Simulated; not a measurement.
A barrier at the coupled-cluster level

Start structure (Si$_{4}$H$_{11}$O$_{4}$F, singlet), relaxed at PBE0-D4/def2-TZVP:

```json
{"atom": "Si1", "x (Å)": "-0.4471", "y (Å)": "-0.5999", "z (Å)": "0.3790"}
{"atom": "O2", "x (Å)": "0.1800", "y (Å)": "-1.1704", "z (Å)": "-0.9792"}
{"atom": "Si3", "x (Å)": "0.4670", "y (Å)": "-1.0155", "z (Å)": "-2.5859"}
{"atom": "O4", "x (Å)": "0.2428", "y (Å)": "0.7623", "z (Å)": "0.8769"}
{"atom": "Si5", "x (Å)": "0.7122", "y (Å)": "2.3007", "z (Å)": "0.5483"}
{"atom": "O6", "x (Å)": "-0.3231", "y (Å)": "-1.7146", "z (Å)": "1.5290"}
{"atom": "Si7", "x (Å)": "0.2185", "y (Å)": "-2.0197", "z (Å)": "3.0456"}
{"atom": "F8", "x (Å)": "-2.0024", "y (Å)": "-0.3341", "z (Å)": "0.1515"}
{"atom": "H9", "x (Å)": "-1.3007", "y (Å)": "2.1395", "z (Å)": "-2.4664"}
{"atom": "O10", "x (Å)": "-1.1682", "y (Å)": "1.4933", "z (Å)": "-1.7699"}
{"atom": "H11", "x (Å)": "1.2697", "y (Å)": "-2.1990", "z (Å)": "-2.9850"}
{"atom": "H12", "x (Å)": "-0.8026", "y (Å)": "-1.0166", "z (Å)": "-3.3526"}
{"atom": "H13", "x (Å)": "1.2444", "y (Å)": "0.2136", "z (Å)": "-2.8742"}
{"atom": "H14", "x (Å)": "1.4338", "y (Å)": "2.3783", "z (Å)": "-0.7444"}
{"atom": "H15", "x (Å)": "-0.4521", "y (Å)": "3.2185", "z (Å)": "0.5525"}
{"atom": "H16", "x (Å)": "1.6375", "y (Å)": "2.6947", "z (Å)": "1.6410"}
{"atom": "H17", "x (Å)": "-0.4485", "y (Å)": "-1.1193", "z (Å)": "4.0200"}
{"atom": "H18", "x (Å)": "1.6875", "y (Å)": "-1.8147", "z (Å)": "3.1150"}
{"atom": "H19", "x (Å)": "-0.1060", "y (Å)": "-3.4300", "z (Å)": "3.3653"}
{"atom": "H20", "x (Å)": "-2.0429", "y (Å)": "1.2330", "z (Å)": "-1.4665"}
```

The step: Si₄H₉O₃F ([F][Si]([O][SiH3])([O][SiH3])[O][SiH3]) + H₂O → Si₃H₇O₃F ([OH][Si]([F])([O][SiH3])[O][SiH3]) + SiH₄O ([OH][SiH3]); bonds formed: Si1–O10, O2–H9; bonds broken: Si1–O2, H9–O10. Computed with an electronic-structure code (basis: def2-TZVPP and def2-QZVPP); correlated methods freeze the cores. Extrapolation: Hartree–Fock as exp(−7.88 √X), correlation as X^−2.97. Energies below are by CCSD(T) at an estimated basis limit (MP2 extrapolated from triple and quadruple zeta, plus CCSD(T) − MP2 in triple zeta).

Problem. What are the electronic barrier and the energy of the step, from the start structure to the end structure? (Judge from chemistry; the value comes from the calculation.)

Solution. Computed: Barrier 134.2 kJ/mol; step energy 19.9 kJ/mol (uphill); reverse barrier, their difference, 114.3 kJ/mol. Barrier and step energy count from the start structure, the reverse barrier from the end structure.

The saddle point: One imaginary mode of 932i cm⁻¹.
```json
{"pair": "Si1–O10", "start (Å)": "3.09", "saddle (Å)": "1.80", "end (Å)": "1.64"}
{"pair": "O2–H9", "start (Å)": "3.92", "saddle (Å)": "1.29", "end (Å)": "0.97"}
{"pair": "Si1–O2", "start (Å)": "1.60", "saddle (Å)": "1.88", "end (Å)": "3.35"}
{"pair": "H9–O10", "start (Å)": "0.96", "saddle (Å)": "1.13", "end (Å)": "1.91"}
```

Zero-point energy (harmonic, PBE0-D4): ZPE is 313.0 kJ/mol at the start and 308.1 kJ/mol at the saddle, so the barrier goes from 134.2 to 129.3 kJ/mol.

T1 diagnostic: at most 0.012.

Labels in which every atom is bracketed show which atoms are joined, not bond orders.

For scale, one of the runs: CCSD(T)/def2-TZVPP, 477 basis functions, launched by `dft run in.yaml --threads 4 --pin off --events-out ev --progress --plain --max-ram 41984MiB --backend cuda --devices 0, --max-vram 37GiB`. Hardware: 4 CPU threads of an AMD EPYC 7R13 and a share of one NVIDIA H100, shared host. Wall time 79 s; peak host memory 1.2 GiB.
